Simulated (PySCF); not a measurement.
An unknown gives this computed stick spectrum. Computed with PySCF, TDDFT B3LYP/def2-SVPD, vertical, gas phase, core orbitals frozen in the response. Geometries: GFN2-xTB, one conformer each.

```
state  E (eV)  λ (nm)       f
   S1    5.25   236.3  0.0095
   S2    5.31   233.6   0.294
   S3    5.77   214.7  0.0012
   S4    6.10   203.2  0.0003
   S5    6.22   199.2  0.0000
   S6    6.52   190.2  0.0021
   S7    6.59   188.1  0.0001
   S8    6.60   188.0  0.0091
```

**Question.** Which structure fits? All have the formula C3H5Cl3OSi.
A. `O=CC[SiH2]C(Cl)(Cl)Cl`
B. `O=C([SiH3])CC(Cl)(Cl)Cl`
C. `[SiH3]O/C(=C/Cl)C(Cl)Cl`

**Answer.** C. Its S1, at 5.25 eV, is the highest among the candidates; the nearest of the others has S1 at 4.24 eV. S1 is HOMO→LUMO+1 (97%). Löwdin shares by element: HOMO carbon 47% or more, chlorine 24% or more, oxygen 18%; LUMO carbon 56%, chlorine 13% or more (atoms not listed hold the other 31%). At the same level the other candidates give, for their lowest levels:
- `O=CC[SiH2]C(Cl)(Cl)Cl`: 4.24 eV (f 0.003); 5.65 eV (f 0.004); 6.02 eV (f 0.034); 6.14 eV (f 0.000); 6.38 eV (f 0.045); T1 3.67 eV; HOMO -7.59, LUMO -1.64 eV
- `O=C([SiH3])CC(Cl)(Cl)Cl`: 3.35 eV (f 0.001); 5.06 eV (f 0.002); 5.69 eV (f 0.001); 5.72 eV (f 0.011); 5.83 eV (f 0.033); T1 2.72 eV; HOMO -7.15, LUMO -2.18 eV

The values belong to the conformer `[SiH3:1][O:2]/[C:3](=[CH:4]/[Cl:5])[CH:6]([Cl:7])[Cl:8]`: Si1–O2–C3–C4 -155°, O2–C3–C6–Cl7 61°.
Triplets come from the Tamm–Dancoff approximation.

Cost: 3 timed runs behind this (TDDFT B3LYP/def2-SVPD; inputs of 13 atoms) needed 41 to 90 s of wall time each, on one thread of Arm Neoverse N1 or Arm Neoverse V2. The hosts were shared with other jobs.
